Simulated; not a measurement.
Results of a calculation; reference values are marked as such.
Ra72+, 16 electrons, occupied as [Ne] 3s2 3p4.

Level of theory: scalar-relativistic Kohn-Sham, PBEsol, spin-polarised, spherical densities, finite nucleus; open shells are filled with parallel spins first (spin-orbit coupling, left out, can overturn this in heavy ions); Fermi nuclear charge, rms radius 5.7211 fm (a radial shooting solver on a logarithmic mesh with Libxc functionals).

Energy parts (Ry):
total: -37035.5224
kinetic: 44442.4120
electron-nucleus: -84271.3235
Hartree: 3198.6266
exchange-correlation: -405.2375

Orbitals (lengths in bohr, moments of r in powers of bohr):
| orbital | occ. | eigenvalue (Ry) | <r^2> | <r^4> |
|---|---|---|---|---|
| 1s up | 1 | -8117.198 | 0.0002963 | 2.472e-07 |
| 1s down | 1 | -8116.484 | 0.0002963 | 2.472e-07 |
| 2s up | 1 | -1856.718 | 0.004368 | 0.00003304 |
| 2s down | 1 | -1856.201 | 0.004367 | 0.00003300 |
| 2p up | 3 | -1638.386 | 0.003794 | 0.00002834 |
| 2p down | 3 | -1637.676 | 0.003792 | 0.00002830 |
| 3s up | 1 | -740.5310 | 0.02497 | 0.0009166 |
| 3s down | 1 | -738.6155 | 0.02500 | 0.0009190 |
| 3p up | 3 | -677.3695 | 0.02539 | 0.0009784 |
| 3p down | 1 | -675.4624 | 0.02542 | 0.0009817 |

The highest occupied level is 3p down at -9190.1 eV. The density falls to 0.001 e/bohr^3 at r = 0.47 bohr. For comparison, the ionisation energy in NIST's Atomic Spectra Database is 9040 eV (theoretical). In exact Kohn-Sham theory the highest level is minus the ionisation energy, but local and semilocal functionals leave it too shallow, through self-interaction and a potential that decays too fast; potentials with the right tail come closer. Spin moment in Bohr magnetons: 2. The spin density at the nucleus is -154.3 e/bohr^3 (1s -264.7, 2s 24.9, 3s 85.4).

Time and hardware: the calculation behind this needed 0.12 s of wall time on one thread (processor not recorded).
